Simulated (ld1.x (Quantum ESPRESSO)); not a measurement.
**Pseudopotential generation for Li: RRKJ, Wu–Cohen, scalar-relativistic.**

ld1.x (Quantum ESPRESSO) 7.5 input, shortened:

```
&input
   title='Li', zed=3., rel=1, dft='WC', iswitch=3,
   config='[He] 2s0 2p1'
 /
 &inputp
   pseudotype=2, tm=.false., lloc=-2, rcloc=3.85,
   nlcc=.false.
 /
2
2S  1  0   0.00   0.00  3.05  3.05  0.0
2P  2  1   1.00   0.00  4.20  4.20  0.0
 &test
   configts(1)='2s0 2p1'
 /
```

All-electron outer shells of the reference configuration (Wu–Cohen, scalar-relativistic, ld1.x):

```csv
shell,level (eV),outermost node (bohr),outermost maximum (bohr)
1s,-53.24,–,0.36
2s,-3.28,0.83,3.16
2p,-1.53,–,4.06
```

Does this generation succeed?

No. ld1.x (Quantum ESPRESSO) 7.5 stopped with "compute_chi: n is too large": the Bessel-function wave could not be built (negative determinant in compute_phi), and the routine for χ then failed on it.

Time and hardware: the run behind this lasted 0.07 s of wall time on one thread (processor not recorded).
